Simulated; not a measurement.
Born–Oppenheimer molecular dynamics of C$_{4}$H$_{8}$OSi (14 atoms, charge 0, multiplicity 1). It starts from a relaxed structure.

Theory: RKS PBE0-D4/STO-3G.

* ensemble: NVE (velocity Verlet)
* time step: 1 fs
* steps asked: 250
* starting velocities drawn for: 300 K
* seed: 200673

Frames 1 fs apart, positions in Å, forces in eV/Å.

Velocities at 200.0 fs (Å/ps):

```
O -6.41 3.21 -1.09
Si 4.44 -1.04 1.62
C -7.71 -9.49 0.32
C 6.04 -0.09 -1.24
C 1.85 3.71 0.76
C -1.45 4.45 3.38
H -10.15 17.26 -2.32
H 6.32 4.27 -10.72
H -9.20 -14.21 -11.75
H 3.39 3.96 -21.14
H 1.45 -11.55 -2.99
H -8.34 -6.14 -18.58
H 0.57 -1.42 -0.98
H 9.07 2.77 2.48
```

```xyz
14
Properties=species:S:1:pos:R:3:forces:R:3 time_fs=200.0 energy_less_start_eV=0.134 T=219
O -2.626 -1.031 0.885 0.36 -1.37 0.57
Si -1.367 -1.455 -0.198 0.06 -0.03 0.09
C 0.059 -0.273 -0.040 -0.33 0.25 -0.16
C 1.303 -0.379 0.443 0.91 -0.94 0.67
C 1.724 1.062 0.133 -0.84 0.34 2.14
C 0.234 1.233 -0.378 0.15 -0.68 -0.10
H -3.045 -0.186 0.570 -0.13 0.89 -0.65
H -0.902 -2.795 0.152 -0.25 0.43 0.10
H -1.801 -1.496 -1.583 -0.05 0.13 0.01
H 1.849 -1.227 0.950 -0.45 0.94 -0.69
H 2.007 1.672 1.044 -0.39 -0.49 -0.98
H 2.495 1.174 -0.607 0.70 0.15 -0.91
H -0.415 1.894 0.216 0.20 0.18 0.06
H 0.127 1.474 -1.443 0.06 0.20 -0.15
14
Properties=species:S:1:pos:R:3:forces:R:3 time_fs=201.0 energy_less_start_eV=0.101 T=237
O -2.632 -1.029 0.884 0.02 -0.59 0.25
Si -1.362 -1.456 -0.197 -0.53 0.02 -0.38
C 0.051 -0.282 -0.039 0.81 0.89 0.05
C 1.309 -0.380 0.442 -0.21 -0.40 0.02
C 1.725 1.066 0.135 -0.85 -0.19 1.24
C 0.233 1.237 -0.374 0.31 -1.17 -0.16
H -3.056 -0.165 0.564 0.35 0.02 -0.38
H -0.897 -2.788 0.141 -0.19 0.21 0.21
H -1.811 -1.509 -1.595 0.10 0.18 0.40
H 1.850 -1.218 0.925 -0.07 0.41 -0.32
H 2.007 1.659 1.036 -0.17 -0.10 -0.55
H 2.490 1.169 -0.630 0.38 0.16 -0.46
H -0.414 1.893 0.215 0.03 0.35 0.20
H 0.136 1.477 -1.441 0.01 0.20 -0.12
14
Properties=species:S:1:pos:R:3:forces:R:3 time_fs=202.0 energy_less_start_eV=0.148 T=208
O -2.638 -1.026 0.883 -0.27 0.13 -0.06
Si -1.358 -1.457 -0.195 -1.09 0.10 -0.74
C 0.043 -0.291 -0.039 1.85 1.48 0.24
C 1.316 -0.380 0.441 -1.38 0.37 -0.69
C 1.726 1.069 0.137 -0.73 -0.84 -0.14
C 0.232 1.240 -0.371 0.38 -1.47 -0.22
H -3.063 -0.143 0.555 0.76 -0.78 -0.11
H -0.893 -2.780 0.133 -0.11 -0.06 0.32
H -1.819 -1.521 -1.603 0.22 0.23 0.67
H 1.851 -1.206 0.898 0.44 -0.33 0.15
H 2.005 1.644 1.024 0.12 0.44 0.14
H 2.489 1.165 -0.658 -0.11 0.15 0.20
H -0.412 1.896 0.216 -0.06 0.42 0.26
H 0.145 1.483 -1.440 -0.03 0.16 -0.03
14
Properties=species:S:1:pos:R:3:forces:R:3 time_fs=203.0 energy_less_start_eV=0.249 T=148
O -2.645 -1.024 0.882 -0.32 0.47 -0.27
Si -1.354 -1.458 -0.194 -1.56 0.17 -0.90
C 0.038 -0.299 -0.039 2.64 1.97 0.37
C 1.321 -0.381 0.439 -2.27 0.99 -1.22
C 1.726 1.072 0.140 -0.64 -1.41 -1.40
C 0.231 1.242 -0.368 0.32 -1.54 -0.20
H -3.063 -0.129 0.545 0.93 -1.16 0.04
H -0.891 -2.772 0.128 -0.03 -0.31 0.41
H -1.826 -1.530 -1.604 0.29 0.26 0.79
H 1.855 -1.196 0.872 0.86 -0.96 0.51
H 2.004 1.633 1.012 0.39 0.91 0.78
H 2.487 1.163 -0.683 -0.51 0.14 0.78
H -0.411 1.903 0.220 -0.04 0.36 0.20
H 0.155 1.490 -1.440 -0.07 0.11 0.09
14
Properties=species:S:1:pos:R:3:forces:R:3 time_fs=204.0 energy_less_start_eV=0.297 T=118
O -2.651 -1.021 0.881 -0.10 0.33 -0.35
Si -1.351 -1.459 -0.193 -1.89 0.18 -0.81
C 0.034 -0.304 -0.038 3.10 2.33 0.43
C 1.324 -0.381 0.437 -2.55 1.04 -1.34
C 1.726 1.074 0.141 -0.59 -1.61 -1.95
C 0.231 1.243 -0.365 0.16 -1.40 -0.08
H -3.055 -0.126 0.535 0.83 -1.03 0.03
H -0.889 -2.767 0.127 0.03 -0.47 0.46
H -1.829 -1.538 -1.598 0.30 0.28 0.73
H 1.868 -1.196 0.851 0.91 -1.05 0.57
H 2.007 1.631 1.008 0.49 1.05 0.98
H 2.479 1.162 -0.701 -0.66 0.15 1.09
H -0.410 1.913 0.225 0.08 0.17 0.06
H 0.163 1.498 -1.439 -0.11 0.05 0.19
14
Properties=species:S:1:pos:R:3:forces:R:3 time_fs=205.0 energy_less_start_eV=0.257 T=140
O -2.658 -1.018 0.880 0.35 -0.25 -0.30
Si -1.348 -1.460 -0.192 -2.05 0.09 -0.48
C 0.033 -0.308 -0.037 3.21 2.55 0.40
C 1.325 -0.379 0.433 -2.15 0.45 -1.05
C 1.725 1.075 0.141 -0.54 -1.35 -1.56
C 0.230 1.243 -0.362 -0.03 -1.14 0.08
H -3.038 -0.132 0.526 0.50 -0.44 -0.13
H -0.887 -2.767 0.130 0.04 -0.49 0.46
H -1.830 -1.542 -1.585 0.25 0.28 0.50
H 1.890 -1.206 0.835 0.53 -0.55 0.33
H 2.014 1.639 1.013 0.36 0.77 0.57
H 2.466 1.162 -0.709 -0.53 0.16 1.05
H -0.408 1.925 0.232 0.22 -0.07 -0.11
H 0.171 1.507 -1.436 -0.15 -0.01 0.23
14
Properties=species:S:1:pos:R:3:forces:R:3 time_fs=206.0 energy_less_start_eV=0.213 T=166
O -2.665 -1.015 0.879 0.88 -1.05 -0.15
Si -1.346 -1.461 -0.192 -2.01 -0.10 0.05
C 0.035 -0.310 -0.035 2.96 2.61 0.30
C 1.325 -0.378 0.429 -1.30 -0.42 -0.57
C 1.724 1.074 0.139 -0.57 -0.80 -0.50
C 0.230 1.242 -0.359 -0.17 -0.85 0.24
H -3.017 -0.143 0.515 0.07 0.41 -0.39
H -0.884 -2.771 0.138 0.00 -0.36 0.41
H -1.828 -1.544 -1.567 0.14 0.26 0.14
H 1.917 -1.222 0.822 -0.08 0.22 -0.02
H 2.025 1.655 1.024 0.09 0.24 -0.16
H 2.447 1.164 -0.706 -0.15 0.19 0.69
H -0.404 1.936 0.237 0.32 -0.28 -0.22
H 0.177 1.516 -1.431 -0.19 -0.07 0.20
14
Properties=species:S:1:pos:R:3:forces:R:3 time_fs=207.0 energy_less_start_eV=0.223 T=162
O -2.671 -1.013 0.877 1.27 -1.63 -0.05
Si -1.345 -1.462 -0.191 -1.79 -0.34 0.68
C 0.038 -0.310 -0.034 2.43 2.52 0.15
C 1.323 -0.377 0.424 -0.32 -1.14 -0.11
C 1.723 1.073 0.138 -0.72 -0.25 0.70
C 0.229 1.240 -0.356 -0.21 -0.60 0.35
H -2.994 -0.150 0.501 -0.26 1.07 -0.58
H -0.882 -2.779 0.149 -0.07 -0.13 0.31
H -1.825 -1.544 -1.547 0.01 0.23 -0.30
H 1.943 -1.235 0.809 -0.62 0.86 -0.30
H 2.037 1.673 1.033 -0.19 -0.29 -0.82
H 2.427 1.168 -0.697 0.38 0.22 0.09
H -0.398 1.944 0.239 0.32 -0.40 -0.24
H 0.181 1.524 -1.423 -0.23 -0.12 0.11
14
Properties=species:S:1:pos:R:3:forces:R:3 time_fs=208.0 energy_less_start_eV=0.245 T=150
O -2.676 -1.011 0.876 1.34 -1.53 -0.19
Si -1.344 -1.463 -0.191 -1.46 -0.56 1.24
C 0.044 -0.308 -0.032 1.68 2.29 -0.03
C 1.321 -0.376 0.419 0.57 -1.48 0.22
C 1.720 1.072 0.136 -0.88 0.12 1.58
C 0.228 1.237 -0.353 -0.13 -0.42 0.37
H -2.975 -0.147 0.480 -0.33 1.06 -0.49
H -0.880 -2.788 0.164 -0.15 0.14 0.20
H -1.822 -1.541 -1.531 -0.12 0.18 -0.70
H 1.963 -1.240 0.794 -0.95 1.15 -0.40
H 2.047 1.687 1.034 -0.40 -0.64 -1.16
H 2.411 1.174 -0.687 0.86 0.24 -0.49
H -0.388 1.949 0.240 0.21 -0.39 -0.15
H 0.183 1.531 -1.415 -0.25 -0.16 0.00
14
Properties=species:S:1:pos:R:3:forces:R:3 time_fs=209.0 energy_less_start_eV=0.226 T=162
O -2.680 -1.011 0.874 1.15 -0.78 -0.58
Si -1.344 -1.464 -0.189 -1.11 -0.70 1.61
C 0.051 -0.304 -0.030 0.81 1.95 -0.22
C 1.320 -0.377 0.414 1.24 -1.38 0.39
C 1.718 1.071 0.136 -0.86 0.27 1.74
C 0.227 1.235 -0.349 0.04 -0.31 0.29
H -2.958 -0.133 0.456 -0.18 0.41 -0.11
H -0.879 -2.796 0.180 -0.21 0.36 0.08
H -1.820 -1.536 -1.521 -0.18 0.14 -0.94
H 1.974 -1.234 0.774 -0.98 1.03 -0.33
H 2.053 1.696 1.024 -0.48 -0.72 -1.09
H 2.403 1.182 -0.682 1.02 0.20 -0.76
H -0.376 1.950 0.239 0.01 -0.27 0.03
H 0.183 1.536 -1.407 -0.26 -0.20 -0.11
14
Properties=species:S:1:pos:R:3:forces:R:3 time_fs=210.0 energy_less_start_eV=0.178 T=189
O -2.684 -1.011 0.872 0.91 0.15 -1.04
Si -1.344 -1.466 -0.188 -0.84 -0.73 1.68
C 0.059 -0.299 -0.028 -0.09 1.51 -0.38
C 1.320 -0.379 0.409 1.56 -0.84 0.37
C 1.714 1.070 0.138 -0.55 0.20 1.04
C 0.227 1.232 -0.346 0.23 -0.22 0.12
H -2.943 -0.116 0.430 -0.01 -0.42 0.37
H -0.881 -2.800 0.197 -0.25 0.48 -0.01
H -1.820 -1.530 -1.521 -0.17 0.11 -0.92
H 1.976 -1.218 0.752 -0.69 0.52 -0.10
H 2.055 1.698 1.004 -0.42 -0.54 -0.62
H 2.405 1.192 -0.684 0.77 0.09 -0.56
H -0.364 1.948 0.239 -0.23 -0.10 0.23
H 0.180 1.539 -1.400 -0.25 -0.23 -0.17
14
Properties=species:S:1:pos:R:3:forces:R:3 time_fs=211.0 energy_less_start_eV=0.163 T=198
O -2.687 -1.011 0.870 0.77 0.82 -1.39
Si -1.345 -1.467 -0.185 -0.68 -0.63 1.46
C 0.067 -0.292 -0.027 -0.92 1.01 -0.50
C 1.321 -0.382 0.405 1.51 0.03 0.20
C 1.710 1.069 0.140 -0.07 -0.05 -0.24
C 0.226 1.228 -0.342 0.36 -0.06 -0.07
H -2.929 -0.102 0.407 0.06 -0.99 0.74
H -0.885 -2.800 0.214 -0.24 0.49 -0.08
H -1.821 -1.524 -1.529 -0.07 0.07 -0.66
H 1.971 -1.197 0.728 -0.12 -0.31 0.24
H 2.053 1.695 0.978 -0.22 -0.11 0.15
H 2.414 1.203 -0.691 0.25 -0.07 -0.07
H -0.354 1.946 0.240 -0.42 0.04 0.39
H 0.175 1.541 -1.394 -0.23 -0.26 -0.18
```

Of the whole run (250 fs, mean temperature of the second half 169 K): The conserved energy stayed within 1.1 meV per atom of its start (net change 0.84 meV per atom), so the integration is sound. The temperature averaged 0.56 of the 300 K drawn at the start: a run that starts near a minimum puts about half its kinetic energy into the potential. A run of 0.25 ps of so small a system gives no equilibrium averages. Limits of this set-up: minimal basis.

The run took 10 min on 1 thread of Arm Neoverse V1, with other jobs on the host, peak memory 0.21 GiB.
